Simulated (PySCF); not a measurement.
carbon tetrabromide (CBr4), singlet, at a GFN2-xTB geometry; R2SCAN/STO-3G (PySCF).

This input is right and runs as meant.

Here is a job for PySCF.
```python
from pyscf import gto, scf, dft

mol = gto.Mole()
mol.atom = '''
Br
C  1 1.940507
Br 2 1.940507 1 109.471221
Br 2 1.940507 1 109.471221 3 -120.000000
Br 2 1.940507 1 109.471221 4 -120.000000
'''
mol.basis = 'sto-3g'
mol.verbose = 5
mol.build()

mf = dft.RKS(mol)
mf.xc = 'r2scan'
mf.kernel()
```

It converges to -10221.99355 Eh.

Edit:
```diff
 mol.basis = 'sto-3g'
+mol.spin = 1
 mol.build()
```

**Question.** Predict the outcome of the edited job.

**Answer.** spin was given the multiplicity 2S+1, but PySCF reads 2S. The program stops before any SCF cycle: `RuntimeError: Electron number 146 and spin 1 are not consistent`.

Edit:
```diff
 Br 2 1.940507 1 109.471221 3 -120.000000
-Br 2 1.940507 1 109.471221 4 -120.000000
+Br 2 109.471221 1 1.940507 4 -120.000000
 '''
```

**Question.** Predict the outcome of the edited job.

**Answer.** Distance and angle are swapped in row 5. The run doesn't converge: `SCF not converged.`.

Edit:
```diff
 mf = dft.RKS(mol)
-mf.xc = 'r2scan'
+mf0 = mf
+mf = mf0.density_fit(auxbasis='def2-universal-jkfit')
+mf0.xc = 'r2scan'
 mf.kernel()
```

**Question.** What does the program do after this edit?

**Answer.** xc was set on the first object after density_fit() had made a second one. The run ends without an error, but with the wrong result: -10206.28140 Eh against -10221.99355 Eh for the correct input (15.71 Eh). Signs: functional in use LDA,VWN in place of r2scan.

Edit:
```diff
 Br 2 1.940507 1 109.471221 3 -120.000000
-Br 2 1.940507 1 109.471221 4 -120.000000
+Br 2 1.940507 1 1.910633 4 -120.000000
 '''
```

**Question.** What happens when this is run?

**Answer.** The angle in row 5 of the Z-matrix is in radians. The run doesn't converge: `SCF not converged.`.
